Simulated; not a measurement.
The same path of C2H5BSi (9 atoms, charge 0, multiplicity 1) was run twice with different band settings. The coordinate that changes most is the dihedral C2–B3–Si4–H8.

Method: RHF/def2-SVP.

Relaxed end points:

```xyz
9
Properties=species:S:1:pos:R:3
C 0.253 2.537 -0.266
C 0.525 1.392 -0.024
B 0.837 -0.074 0.275
Si -0.609 -1.501 0.014
H 0.017 3.555 -0.480
H 1.939 -0.346 0.658
H -1.043 -1.519 -1.408
H -0.130 -2.859 0.372
H -1.789 -1.184 0.859
```

```xyz
9
Properties=species:S:1:pos:R:3
C 0.591 2.178 1.219
C 0.623 1.287 0.413
B 0.636 0.139 -0.595
Si -0.704 -1.400 -0.415
H 0.567 2.971 1.931
H 1.445 0.178 -1.479
H -0.520 -2.430 -1.468
H -0.548 -2.053 0.911
H -2.089 -0.871 -0.516
```

Common settings: movable images 7; climbing image yes; optimiser quadratic models (default); start path IDPP; force threshold 0.03 eV/Å; iteration limit 60; end points relaxed.

| run | spring |
| --- | --- |
| 1 | 5.0 eV/Å² |
| 2 | 0.1 eV/Å² |

(1) What does each run give, and how far can it be trusted?

Results:

(1) Run 1: converged after 5 iterations, highest image 0.000 eV above the first end. The highest image is an end point: on this band no image between the ends rises above it. Inner images lie up to 0.006 eV below the lower end, so the ends aren't the lowest states on this path.
Run 2: converged after 5 iterations, highest image 0.000 eV above the first end. The highest image is an end point: on this band no image between the ends rises above it. Inner images lie up to 0.006 eV below the lower end, so the ends aren't the lowest states on this path.

Time and hardware: 5 timed runs behind this took 19 to 90 s of wall time each (median 83 s), on one thread of Intel Xeon at 2.7 GHz. Launch command: `dft run input.yaml --threads 1 --pin off --max-ram 2048MiB --backend cpu --events-out ev --progress --plain --runs-dir out`. The hosts were shared, and the program was a development build.
